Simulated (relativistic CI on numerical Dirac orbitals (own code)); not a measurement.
# No LXXX: computed level list

Computed by Dirac-Coulomb-Breit CI, KLI orbitals optimised for each configuration, QED by a radiative potential, unscaled Slater integrals (own radial code, finite nucleus).

Configuration list (outside the closed core [Ne]): 3s2 3p6 3d5, 3s2 3p5 3d6, 3s2 3p4 3d7, 3s 3p6 3d6, 3p6 3d7, 3s 3p5 3d7, 3s2 3p6 3d4 4s, 3s2 3p6 3d4 4p, 3s2 3p4 3d6 4s, 3s2 3p5 3d5 4s, 3s2 3p6 3d4 4f, 3s2 3p6 3d3 4s2, 3s 3p6 3d5 4s. Levels of other configurations are missing.

The lowest level is 3s2 3p6 3d5 2D_5/2, with 29 % of that term; Hund's rules for 3s2 3p6 3d5 give 6S with J = 5/2, of which the calculation keeps J, while another term leads.

| No. | Configuration | Term | J | E (eV) | % | Lifetime (s) | jj configuration (%) |
| --- | --- | --- | --- | --- | --- | --- | --- |
| 1 | 3s2 3p6 3d5 | 2D | 5/2 | 0.000 | 29 |  | 3d5/2 (100) |
| 2 | 3s2 3p6 3d5 | 6S | 5/2 | 303.397 | 27 | 2.49e-09 | 3d3/2^3 3d5/2^2 (99) |
| 3 | 3s2 3p6 3d5 | 2H | 11/2 | 318.211 | 48 |  | 3d3/2^3 3d5/2^2 (100) |
| 4 | 3s2 3p6 3d5 | 4G | 7/2 | 318.691 | 29 | 6.10e-09 | 3d3/2^3 3d5/2^2 (100) |
| 5 | 3s2 3p6 3d5 | 4D | 3/2 | 323.423 | 36 | 2.91e-09 | 3d3/2^3 3d5/2^2 (100) |
| 6 | 3s2 3p6 3d5 | 2G | 9/2 | 329.227 | 39 | 9.52e-06 | 3d3/2^3 3d5/2^2 (100) |
| 7 | 3s2 3p6 3d5 | 2D | 5/2 | 336.685 | 43 | 3.98e-07 | 3d3/2^3 3d5/2^2 (99) |
| 8 | 3s2 3p6 3d5 | 2F | 7/2 | 342.672 | 38 | 9.09e-08 | 3d3/2^3 3d5/2^2 (100) |
| 9 | 3s2 3p6 3d5 | 2S | 1/2 | 346.820 | 38 | 2.33e-06 | 3d3/2^3 3d5/2^2 (99) |
| 10 | 3s2 3p6 3d5 | 2D | 3/2 | 374.648 | 68 | 7.05e-08 | 3d3/2^3 3d5/2^2 (99) |
| 11 | 3s2 3p6 3d5 | 6S | 5/2 | 620.720 | 41 | 1.41e-09 | 3d3/2^2 3d5/2^3 (99) |
| 12 | 3s2 3p6 3d5 | 4G | 11/2 | 631.959 | 52 | 3.56e-09 | 3d3/2^2 3d5/2^3 (100) |
| 13 | 3s2 3p6 3d5 | 4D | 7/2 | 633.914 | 52 | 2.39e-09 | 3d3/2^2 3d5/2^3 (100) |
| 14 | 3s2 3p6 3d5 | 4G | 9/2 | 635.884 | 66 | 3.56e-09 | 3d3/2^2 3d5/2^3 (100) |
| 15 | 3s2 3p6 3d5 | 2I | 13/2 | 637.498 | 100 | 1.92e-08 | 3d3/2^2 3d5/2^3 (100) |
| 16 | 3s2 3p6 3d5 | 4D | 1/2 | 647.353 | 80 | 1.89e-09 | 3d3/2^2 3d5/2^3 (100) |
| 17 | 3s2 3p6 3d5 | 4P | 3/2 | 648.207 | 54 | 1.58e-09 | 3d3/2^2 3d5/2^3 (100) |
| 18 | 3s2 3p6 3d5 | 2F | 5/2 | 648.613 | 43 | 2.69e-09 | 3d3/2^2 3d5/2^3 (100) |
| 19 | 3s2 3p6 3d5 | 2H | 9/2 | 655.374 | 54 | 2.62e-09 | 3d3/2^2 3d5/2^3 (100) |
| 20 | 3s2 3p6 3d5 | 2G | 7/2 | 658.957 | 61 | 7.60e-09 | 3d3/2^2 3d5/2^3 (100) |
| 21 | 3s2 3p6 3d5 | 2D | 3/2 | 662.969 | 81 | 6.03e-09 | 3d3/2^2 3d5/2^3 (99) |
| 22 | 3s2 3p6 3d5 | 4F | 5/2 | 664.705 | 66 | 2.25e-09 | 3d3/2^2 3d5/2^3 (100) |
| 23 | 3s2 3p6 3d5 | 2G | 7/2 | 673.138 | 50 | 5.02e-09 | 3d3/2^2 3d5/2^3 (99) |
| 24 | 3s2 3p6 3d5 | 4P | 1/2 | 674.616 | 52 | 3.43e-09 | 3d3/2^2 3d5/2^3 (98) |
| 25 | 3s2 3p6 3d5 | 2G | 9/2 | 687.024 | 82 | 9.06e-09 | 3d3/2^2 3d5/2^3 (100) |
| 26 | 3s2 3p6 3d5 | 2P | 3/2 | 712.254 | 74 | 9.02e-09 | 3d3/2^2 3d5/2^3 (100) |
| 27 | 3s2 3p6 3d5 | 2D | 5/2 | 719.680 | 83 | 6.42e-09 | 3d3/2^2 3d5/2^3 (99) |
| 28 | 3s2 3p5 3d6 | 4G° | 11/2 | 792.442 | 44 | 1.77e-11 | 3p3/2^3 3d5/2^2 (99) |
| 29 | 3s2 3p5 3d6 | 2D° | 5/2 | 805.945 | 32 | 1.46e-11 | 3p3/2^3 3d5/2^2 (99) |
| 30 | 3s2 3p5 3d6 | 4F° | 9/2 | 808.102 | 39 | 1.65e-11 | 3p3/2^3 3d5/2^2 (99) |

Energies count from the lowest computed level; ° marks odd parity; lifetimes are radiative, by E1, M1, E2, M2 decay to levels of this space only; some are left blank where a channel outside the calculation adds to the decay or the decay crosses a small, uncertain gap. Filled j subshells are mostly left out of the jj labels.

The mean weight of the leading LS term, summed over parents, in these 30 levels is 53 %, and that of the leading jj configuration (from the same eigenvectors) 99 %, so jj coupling describes them better and the LS labels are nominal.

At this charge energies of transitions that change n are usually good to better than 1 %, and those within a shell (Δn = 0) to a few per cent.

LS names give the leading component of a level, which can be under half, so a name can repeat, a term be missing and a line seem to break the LS rules.

Run time: the run behind this took 1.3 s of wall time on one thread (processor not recorded).
